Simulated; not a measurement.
Z-matrix (Å, degrees):
```
C
C 1 1.522
H 1 1.092 2 111.1
H 1 1.092 2 111.3 3 120.2
H 1 1.092 2 111.3 3 -120.2
B 2 1.556 1 117.5 3 179.9
H 2 1.099 1 110.9 3 -57.1
H 2 1.099 1 110.9 3 57.2
Br 6 1.919 2 119.5 1 179.6
Cl 6 1.744 2 122.8 1 -0.4
```

The species carries charge 0 and has multiplicity 1.

(1) List the CAM-B3LYP/def2-TZVPP orbital energies in eV. (An estimate is asked.)

Answers

(1) The calculation gave: Occupied: -13141.03, -2764.78, -1702.52, -1534.27, -1534.23, -1534.21, -278.79, -278.73, -259.57, -238.61, -198.61, -198.51, -198.45, -188.19, -179.52, -179.36, -179.31, -73.86, -73.82, -73.78, -73.66, -73.65, -25.61, -23.71, -23.17, -19.49, -15.53, -14.39, -13.95, -13.27, -11.97, -11.93, -11.52, -11.37, -10.26, -10.08, -9.67. Lowest empty: -0.18, 1.49, 2.51, 2.82, 3.21, 3.42, 3.93, 4.05.
